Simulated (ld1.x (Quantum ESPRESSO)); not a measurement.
LDA (PZ) ultrasoft dataset for Fe (Z = 26), scalar-relativistic all-electron reference.

Input for ld1.x (Quantum ESPRESSO) 7.5:

```
&input
   title='Fe', zed=26., rel=1, dft='PZ', iswitch=3,
   config='[Ar] 3d6 4s0 4p0',
   nld=3, rlderiv=2.65, eminld=-4.0, emaxld=5.0, deld=0.02
 /
 &inputp
   pseudotype=3, tm=.true., lloc=-1, rcloc=1.65,
   nlcc=.false.,
   file_pseudopw='Fe.UPF', file_wfcaegen='ae.wfc', file_wfcncgen='nc.wfc', file_beta='beta', file_chi='chi', file_wfcusgen='us.wfc'
 /
6
4S  1  0   0.00   0.00  1.80  2.45  0.0
4S  1  0   0.00  -0.70  1.80  2.45  0.0
4P  2  1   0.00   0.00  2.00  2.15  0.0
4P  2  1   0.00   0.90  2.00  2.15  0.0
3D  3  2   6.00   0.00  1.20  1.65  0.0
3D  3  2   0.00  -0.05  1.20  1.65  0.0
 &test
   configts(1)='3d6 4s0 4p0'
 /
```

Command:

```bash
ld1.x < Fe.in > Fe.out
```

Output (shortened: banner, matrices, multipoles, cross overlaps and the repeated all-electron block are left out):

```
Program LD1 v.7.5
     --------------------------- All-electron run ----------------------------

     Fe
     scalar relativistic calculation

     atomic number is 26.00
     dft =PZ   lsd =0 sic =0 latt =0  beta=0.20 tr2=1.0E-14
     Exchange-correlation= PZ
                           (   1   1   0   0   0   0   0)
     mesh =1191 r(mesh) = 101.18024 a.u. xmin = -7.00 dx = 0.01250
     1 Ry =  13.60569312 eV, c = 137.03599908

     n l     nl                  e(Ry)          e(Ha)          e(eV)
     1 0     1S 1( 2.00)      -514.6398      -257.3199     -7002.0317
     2 0     2S 1( 2.00)       -61.4572       -30.7286      -836.1684
     2 1     2P 1( 6.00)       -52.6478       -26.3239      -716.3100
     3 0     3S 1( 2.00)        -8.2355        -4.1177      -112.0494
     3 1     3P 1( 6.00)        -5.7680        -2.8840       -78.4775
     3 2     3D 1( 6.00)        -1.9133        -0.9567       -26.0323
     4 0     4S 1( 0.00)        -1.4968        -0.7484       -20.3646
     4 1     4P 1( 0.00)        -1.0527        -0.5263       -14.3227

     final scf error:  1.6E-15 reached in  25 iterations

     Etot =   -2538.498203 Ry,   -1269.249101 Ha,  -34538.027538 eV

     Ekin =    2567.742896 Ry,    1283.871448 Ha,   34935.921855 eV
     Encl =   -6042.668437 Ry,   -3021.334219 Ha,  -82214.692398 eV
     Eh   =    1042.087005 Ry,     521.043502 Ha,   14178.315994 eV
     Exc  =    -105.659666 Ry,     -52.829833 Ha,   -1437.572988 eV

     normalization and overlap integrals

     s(1S/1S) =  1.000000  <r> =   0.0586  <r2> =    0.0046  r(max) =   0.0385
     s(2S/2S) =  1.000000  <r> =   0.2675  <r2> =    0.0845  r(max) =   0.2241
     s(2P/2P) =  1.000000  <r> =   0.2358  <r2> =    0.0683  r(max) =   0.1790
     s(3S/3S) =  1.000000  <r> =   0.8129  <r2> =    0.7635  r(max) =   0.6990
     s(3P/3P) =  1.000000  <r> =   0.8589  <r2> =    0.8708  r(max) =   0.7167
     s(3D/3D) =  1.000000  <r> =   1.0797  <r2> =    1.5123  r(max) =   0.7078
     s(4S/4S) =  1.000000  <r> =   2.4720  <r2> =    6.9273  r(max) =   2.1531
     s(4P/4P) =  1.000000  <r> =   2.9428  <r2> =    9.8705  r(max) =   2.5330

     ------------------------ End of All-electron run ------------------------

     --------------------- Generating US pseudopotential ---------------------

      Generating local potential from pseudized AE potential:
      Matching radius rcloc =   1.6500

      Local pseudo, rcloc= 1.635 Estimated cut-off energy=     8.69 Ry

      Wfc   4S  rcut= 1.807  Using Troullier-Martins method
      Wfc-us  4S rcutus= 2.440  Estimated cut-off energy=     7.83 Ry

      Wfc   4S  rcut= 1.807  Using Troullier-Martins method
      Wfc-us  4S rcutus= 2.440  Estimated cut-off energy=     9.50 Ry

      Wfc   4P  rcut= 1.998  Using Troullier-Martins method
      Wfc-us  4P rcutus= 2.153  Estimated cut-off energy=    15.51 Ry

      Wfc   4P  rcut= 1.998  Using Troullier-Martins method
      Wfc-us  4P rcutus= 2.153  Estimated cut-off energy=    18.72 Ry

      Wfc   3D  rcut= 1.212  Using Troullier-Martins method
      Wfc-us  3D rcutus= 1.635  Estimated cut-off energy=    43.68 Ry

      Wfc   3D  rcut= 1.212  Using Troullier-Martins method
      Wfc-us  3D rcutus= 1.635  Estimated cut-off energy=    77.33 Ry

     ------------------- End of pseudopotential generation -------------------

     Computing logarithmic derivative in   2.64633
     Computing logarithmic derivative in   2.64633
     Computing the partial wave expansion
     R is outside the sphere for l=    0 j= 0.00
     R is outside the sphere for l=    0 j= 0.00
     R is outside the sphere for l=    1 j= 0.00
     R is outside the sphere for l=    1 j= 0.00
     R is outside the sphere for l=    2 j= 0.00
     R is outside the sphere for l=    2 j= 0.00

     ---------------------- Testing the pseudopotential ----------------------

     Fe
     scalar relativistic calculation

     atomic number is 26.00   valence charge is  8.00
     dft =PZ   lsd =0 sic =0 latt =0  beta=0.20 tr2=1.0E-14
     mesh =1191 r(mesh) = 101.18024 xmin = -7.00 dx = 0.01250

     n l     nl             e AE (Ry)        e PS (Ry)    De AE-PS (Ry)
     3 2     3D   1( 6.00)       -1.91334       -1.91334        0.00000
     1 0     4S   1( 0.00)       -1.49677       -1.49677        0.00000
     2 1     4P   1( 0.00)       -1.05270       -1.05270        0.00000

     eps = 5.9E-17  iter =  4

     Etot =   -2538.498203 Ry,   -1269.249101 Ha,  -34538.027538 eV
     Etotps =   -39.865121 Ry,     -19.932561 Ha,    -542.392604 eV

     Ekin =      20.048289 Ry,      10.024144 Ha,     272.770865 eV
     Encl =     -96.373353 Ry,     -48.186676 Ha,   -1311.226260 eV
     Ehrt =      30.599783 Ry,      15.299891 Ha,     416.331256 eV
     Ecxc =      -7.103348 Ry,      -3.551674 Ha,     -96.645969 eV
     Epseu=      12.963507 Ry,       6.481754 Ha,     176.377504 eV

     ---------------------- End of pseudopotential test ----------------------
```

Generation and configuration tests took about 1.4 s on one core of a shared server CPU.

Transferability test of the new file with ld1.x, input:

```
&input
   title='Fe', zed=26., rel=1, dft='PZ', iswitch=2,
   config='[Ar] 3d6 4s0 4p0'
 /
 &test
   file_pseudo='Fe.UPF', nconf=10,
   configts(1)='3d6 4s0 4p0',
   configts(2)='3d6 4s2 4p0',
   configts(3)='3d6 4s1 4p0',
   configts(4)='3d5 4s0 4p0',
   configts(5)='3d6 4s1.5 4p0',
   configts(6)='3d6 4s1 4p1',
   configts(7)='3d7 4s0 4p0',
   configts(8)='3d6 4s0 4p1',
   configts(9)='3d6 4s0 4p0', lsdts(9)=1,
   configts(10)='3d6 4s2 4p0', lsdts(10)=1
 /
```

```bash
ld1.x < Fe.test.in > Fe.test.out
```

Pseudopotential blocks of its output, shortened (energy terms left out; the distinct warnings before each block abridged to one line each):

```
     ---------------------- Testing the pseudopotential ----------------------

     n l     nl             e AE (Ry)        e PS (Ry)    De AE-PS (Ry)
     3 2     3D   1( 6.00)       -1.91334       -1.91334        0.00000
     1 0     4S   1( 0.00)       -1.49677       -1.49677        0.00000
     2 1     4P   1( 0.00)       -1.05270       -1.05270        0.00000

     eps = 5.9E-17  iter =  4

     Etot =   -2538.498203 Ry,   -1269.249101 Ha,  -34538.027538 eV
     Etotps =   -39.865121 Ry,     -19.932561 Ha,    -542.392604 eV

     ---------------------- End of pseudopotential test ----------------------

          ---------------------- Testing the pseudopotential ----------------------

     n l     nl             e AE (Ry)        e PS (Ry)    De AE-PS (Ry)
     3 2     3D   1( 6.00)       -0.56965       -0.57599        0.00634  !
     1 0     4S   1( 2.00)       -0.40342       -0.40496        0.00154
     2 1     4P   1( 0.00)       -0.10550       -0.10570        0.00020

     eps = 7.9E-15  iter =  9

     Etot =   -2540.370445 Ry,   -1270.185223 Ha,  -34563.500698 eV
     Etotps =   -41.741033 Ry,     -20.870516 Ha,    -567.915685 eV
     dEtot_ae =      -1.872243 Ry
     dEtot_ps =      -1.875912 Ry,   Delta E=       0.003669 Ry

     ---------------------- End of pseudopotential test ----------------------

          ---------------------- Testing the pseudopotential ----------------------

     n l     nl             e AE (Ry)        e PS (Ry)    De AE-PS (Ry)
     3 2     3D   1( 6.00)       -1.19594       -1.20114        0.00520  !
     1 0     4S   1( 1.00)       -0.92859       -0.93076        0.00217
     2 1     4P   1( 0.00)       -0.55469       -0.55574        0.00105

     eps = 4.2E-15  iter = 19

     Etot =   -2539.710356 Ry,   -1269.855178 Ha,  -34554.519721 eV
     Etotps =   -41.078924 Ry,     -20.539462 Ha,    -558.907228 eV
     dEtot_ae =      -1.212153 Ry
     dEtot_ps =      -1.213802 Ry,   Delta E=       0.001649 Ry

     ---------------------- End of pseudopotential test ----------------------

          Warning: n=3, l=2 expected 0 nodes, found 1
     ---------------------- Testing the pseudopotential ----------------------

     n l     nl             e AE (Ry)        e PS (Ry)    De AE-PS (Ry)
     3 2     3D   1( 5.00)       -3.19807       -3.21938        0.02131  !
     1 0     4S   1( 0.00)       -2.30301       -2.29433       -0.00868  !
     2 1     4P   1( 0.00)       -1.76774       -1.75490       -0.01284  !

     eps = 9.9E-15  iter = 11

     Etot =   -2535.960388 Ry,   -1267.980194 Ha,  -34503.498805 eV
     Etotps =   -37.317843 Ry,     -18.658921 Ha,    -507.735117 eV
     dEtot_ae =       2.537815 Ry
     dEtot_ps =       2.547278 Ry,   Delta E=      -0.009463 Ry

     ---------------------- End of pseudopotential test ----------------------

          ---------------------- Testing the pseudopotential ----------------------

     n l     nl             e AE (Ry)        e PS (Ry)    De AE-PS (Ry)
     3 2     3D   1( 6.00)       -0.86933       -0.87542        0.00609  !
     1 0     4S   1( 1.50)       -0.65723       -0.65924        0.00201
     2 1     4P   1( 0.00)       -0.31903       -0.31973        0.00070

     eps = 1.3E-15  iter = 10

     Etot =   -2540.106154 Ry,   -1270.053077 Ha,  -34559.904831 eV
     Etotps =   -41.475819 Ry,     -20.737909 Ha,    -564.307265 eV
     dEtot_ae =      -1.607951 Ry
     dEtot_ps =      -1.610698 Ry,   Delta E=       0.002747 Ry

     ---------------------- End of pseudopotential test ----------------------

          ---------------------- Testing the pseudopotential ----------------------

     n l     nl             e AE (Ry)        e PS (Ry)    De AE-PS (Ry)
     3 2     3D   1( 6.00)       -0.69231       -0.69878        0.00646  !
     1 0     4S   1( 1.00)       -0.48253       -0.48402        0.00149
     2 1     4P   1( 1.00)       -0.16568       -0.16604        0.00036

     eps = 4.2E-15  iter =  9

     Etot =   -2540.063399 Ry,   -1270.031700 Ha,  -34559.323122 eV
     Etotps =   -41.432719 Ry,     -20.716360 Ha,    -563.720865 eV
     dEtot_ae =      -1.565196 Ry
     dEtot_ps =      -1.567598 Ry,   Delta E=       0.002402 Ry

     ---------------------- End of pseudopotential test ----------------------

          ---------------------- Testing the pseudopotential ----------------------

     n l     nl             e AE (Ry)        e PS (Ry)    De AE-PS (Ry)
     3 2     3D   1( 7.00)       -0.86763       -0.86281       -0.00482
     1 0     4S   1( 0.00)       -0.81037       -0.81744        0.00707  !
     2 1     4P   1( 0.00)       -0.46767       -0.47321        0.00554  !

     eps = 1.3E-16  iter = 16

     Etot =   -2539.866303 Ry,   -1269.933151 Ha,  -34556.641492 eV
     Etotps =   -41.229508 Ry,     -20.614754 Ha,    -560.956031 eV
     dEtot_ae =      -1.368100 Ry
     dEtot_ps =      -1.364387 Ry,   Delta E=      -0.003714 Ry

     ---------------------- End of pseudopotential test ----------------------

          ---------------------- Testing the pseudopotential ----------------------

     n l     nl             e AE (Ry)        e PS (Ry)    De AE-PS (Ry)
     3 2     3D   1( 6.00)       -1.29869       -1.30383        0.00514  !
     1 0     4S   1( 0.00)       -0.99313       -0.99461        0.00147
     2 1     4P   1( 1.00)       -0.61148       -0.61229        0.00081

     eps = 2.2E-15  iter =  7

     Etot =   -2539.333036 Ry,   -1269.666518 Ha,  -34549.386018 eV
     Etotps =   -40.700675 Ry,     -20.350337 Ha,    -553.760888 eV
     dEtot_ae =      -0.834833 Ry
     dEtot_ps =      -0.835554 Ry,   Delta E=       0.000721 Ry

     ---------------------- End of pseudopotential test ----------------------

          ---------------------- Testing the pseudopotential ----------------------

     n l     nl             e AE (Ry)        e PS (Ry)    De AE-PS (Ry)
     3 2     3D   1( 5.00)       -2.01049       -2.09443        0.08394  !
     1 0     4S   1( 0.00)       -1.53062       -1.53382        0.00319
     2 1     4P   1( 0.00)       -1.07570       -1.07615        0.00046
     3 2     3D   2( 1.00)       -1.74582       -1.52164       -0.22418  !
     1 0     4S   2( 0.00)       -1.43689       -1.42783       -0.00907  !
     2 1     4P   2( 0.00)       -1.01015       -1.00943       -0.00071

     eps = 3.0E-15  iter = 12

     Etot =   -2538.762063 Ry,   -1269.381032 Ha,  -34541.617542 eV
     Etotps =   -40.417153 Ry,     -20.208576 Ha,    -549.903376 eV
     dEtot_ae =      -0.263860 Ry
     dEtot_ps =      -0.552032 Ry,   Delta E=       0.288171 Ry

     ---------------------- End of pseudopotential test ----------------------

          ---------------------- Testing the pseudopotential ----------------------

     n l     nl             e AE (Ry)        e PS (Ry)    De AE-PS (Ry)
     3 2     3D   1( 5.00)       -0.66212       -0.77205        0.10994  !
     1 0     4S   1( 1.00)       -0.42649       -0.43601        0.00952  !
     2 1     4P   1( 0.00)       -0.11516       -0.11827        0.00311
     3 2     3D   2( 1.00)       -0.41365       -0.21793       -0.19572  !
     1 0     4S   2( 1.00)       -0.37314       -0.37654        0.00339
     2 1     4P   2( 0.00)       -0.09551       -0.10063        0.00512  !

     eps = 4.9E-15  iter = 29

     Etot =   -2540.619508 Ry,   -1270.309754 Ha,  -34566.889373 eV
     Etotps =   -42.279414 Ry,     -21.139707 Ha,    -575.240728 eV
     dEtot_ae =      -2.121306 Ry
     dEtot_ps =      -2.414293 Ry,   Delta E=       0.292987 Ry

     ---------------------- End of pseudopotential test ----------------------
```
